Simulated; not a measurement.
Species: Rn I. Configuration: [Xe] 4f14 5d9 6s2 6p6 7s1 (not the ground configuration). Calculated with a radial shooting solver on a logarithmic mesh with Libxc functionals: scalar-relativistic Kohn-Sham, PBE, spin-polarised, spherical densities, point nucleus; open shells are filled with parallel spins first (spin-orbit coupling, left out, can overturn this in heavy ions).

Unscreened Slater integrals over Kohn-Sham orbitals (eV). They are taken over the spin-up orbitals. Empty in this configuration: 7p.

\begin{tabular}{lr}
integral & value \\ \hline
F0(7s,7s) & 4.4683 \\
F0(7s,6p) & 5.5782 \\
G1(7s,6p) & 0.51804 \\
F0(7s,6s) & 5.6956 \\
G0(7s,6s) & 0.18793 \\
F0(7s,5d) & 5.8634 \\
G2(7s,5d) & 0.16329 \\
F0(7s,7p) & 3.4265 \\
G1(7s,7p) & 1.7463 \\
F0(6p,6p) & 10.699 \\
F2(6p,6p) & 5.7837 \\
F0(6p,6s) & 11.856 \\
G1(6p,6s) & 7.2743 \\
F0(6p,5d) & 13.214 \\
F2(6p,5d) & 4.2071 \\
G1(6p,5d) & 1.3678 \\
G3(6p,5d) & 1.2433 \\
F0(6p,7p) & 3.7839 \\
F2(6p,7p) & 0.64515 \\
G0(6p,7p) & 0.10917 \\
G2(6p,7p) & 0.14362 \\
F0(6s,6s) & 13.650 \\
F0(6s,5d) & 16.145 \\
G2(6s,5d) & 2.9978 \\
F0(6s,7p) & 3.8301 \\
G1(6s,7p) & 0.19195 \\
F0(5d,5d) & 23.147 \\
F2(5d,5d) & 12.254 \\
F4(5d,5d) & 8.2879 \\
F0(5d,7p) & 3.8920 \\
F2(5d,7p) & 0.26401 \\
G1(5d,7p) & 0.056360 \\
G3(5d,7p) & 0.054182 \\
F0(7p,7p) & 2.9347 \\
F2(7p,7p) & 1.5680 \\
\end{tabular}

Derived for the open shells (J is the average intra-shell exchange parameter used in DFT+U). 5d: Racah B = F2/49 - 5 F4/441 = 0.1561 eV, C = 35 F4/441 = 0.6578 eV, C/B = 4.21, F4/F2 = 0.676, J = (F2 + F4)/14 = 1.467 eV.

Time and hardware: the run behind this took 0.37 s (wall time) on one thread (processor not recorded).
